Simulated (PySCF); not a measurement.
Isomers of C6H11NSi2, one GFN2-xTB conformer each. Single-point energies are computed at PBE0/pcSseg-1 (PySCF, gas phase, no added dispersion term), electronic only.

```
                    SMILES  GFN2-xTB relative energy (kcal/mol)
   [SiH3]N([SiH3])c1ccccc1                                  0.0
N#C/C=C\C[SiH2]/C=C/[SiH3]                                100.3
   CC#CC#CCN([SiH3])[SiH3]                                 72.7
     [SiH3][SiH2]Nc1ccccc1                                 25.5
     C#CCCC[SiH2][SiH2]C#N                                116.6
```

Conformers: `[N:1]#[C:2]/[CH:3]=[CH:4]\[CH2:5][SiH2:6]/[CH:7]=[CH:8]/[SiH3:9]` with C3–C4–C5–Si6 -100°, C4–C5–Si6–C7 58°, C5–Si6–C7–C8 55°; `[CH3:1][C:2]#[C:3][C:4]#[C:5][CH2:6][N:7]([SiH3:8])[SiH3:9]` with C5–C6–N7–Si8 -82°; `[SiH3:1][SiH2:2][NH:3][c:4]1[cH:5][cH:6][cH:7][cH:8][cH:9]1` with Si1–Si2–N3–C4 62°, Si2–N3–C4–C5 4°; `[CH:1]#[C:2][CH2:3][CH2:4][CH2:5][SiH2:6][SiH2:7][C:8]#[N:9]` with C2–C3–C4–C5 66°, C3–C4–C5–Si6 -172°, C4–C5–Si6–Si7 62°, C5–Si6–Si7–C8 31°.

Problem. What does PBE0/pcSseg-1 give for the same structures?

Solution. 
| SMILES | PBE0/pcSseg-1 E (Eh) | PBE0/pcSseg-1 (kcal/mol) | GFN2-xTB (kcal/mol) | point group |
| --- | --- | --- | --- | --- |
| [SiH3]N([SiH3])c1ccccc1 | -868.36562 | 0.0 | 0.0 | C2 |
| [SiH3][SiH2]Nc1ccccc1 | -868.35838 | 4.5 | 25.5 | C1 |
| N#C/C=C\C[SiH2]/C=C/[SiH3] | -868.27912 | 54.3 | 100.3 | C1 |
| C#CCCC[SiH2][SiH2]C#N | -868.26178 | 65.2 | 116.6 | C1 |
| CC#CC#CCN([SiH3])[SiH3] | -868.23312 | 83.1 | 72.7 | – |

Both levels put the same isomer lowest; measured from each level's own lowest isomer, the values differ by up to 51.4 kcal/mol (C#CCCC[SiH2][SiH2]C#N: 116.6 against 65.2). As drawn, the lowest has an aromatic ring, which the highest lacks; the highest has a C≡C bond, which the lowest lacks.

Problem. Which frontier levels, dipoles and rotational constants go with these structures?

Solution. 
```json
{"SMILES": "[SiH3]N([SiH3])c1ccccc1", "HOMO (eV, PBE0/pcSseg-1)": "-6.32", "LUMO (eV)": "-0.27", "dipole (D)": "0.22", "A, B, C (MHz)": "2048, 840.1, 634.3"}
{"SMILES": "[SiH3][SiH2]Nc1ccccc1", "HOMO (eV, PBE0/pcSseg-1)": "-5.99", "LUMO (eV)": "-0.27", "dipole (D)": "1.08", "A, B, C (MHz)": "2434, 623.5, 547.9"}
{"SMILES": "N#C/C=C\\C[SiH2]/C=C/[SiH3]", "HOMO (eV, PBE0/pcSseg-1)": "-7.57", "LUMO (eV)": "-1.37", "dipole (D)": "3.72", "A, B, C (MHz)": "1315, 847.6, 574.5"}
{"SMILES": "C#CCCC[SiH2][SiH2]C#N", "HOMO (eV, PBE0/pcSseg-1)": "-7.67", "LUMO (eV)": "-0.76", "dipole (D)": "3.92", "A, B, C (MHz)": "1359, 799.3, 558.6"}
{"SMILES": "CC#CC#CCN([SiH3])[SiH3]", "HOMO (eV, PBE0/pcSseg-1)": "-6.84", "LUMO (eV)": "-0.48", "dipole (D)": "1.14", "A, B, C (MHz)": "2096, 423.6, 397.3"}
```

Problem. As an exercise, what shares would exp(−E/RT) give at 500 K from these electronic energies alone (no entropy, no degeneracies)?

Solution. RT = 0.994 kcal/mol: [SiH3]N([SiH3])c1ccccc1 99.0 %, [SiH3][SiH2]Nc1ccccc1 1.0 %, N#C/C=C\C[SiH2]/C=C/[SiH3] under 0.1 %, C#CCCC[SiH2][SiH2]C#N under 0.1 %, CC#CC#CCN([SiH3])[SiH3] under 0.1 %.

Cost: 5 timed runs behind this (PBE0/pcSseg-1 NMR shielding; inputs of 20 atoms) took 34 to 96 s of wall time each (median 48 s), on one thread of Arm Neoverse N1 or Intel Xeon 6975P-C (where recorded). Some hosts were shared with other jobs.
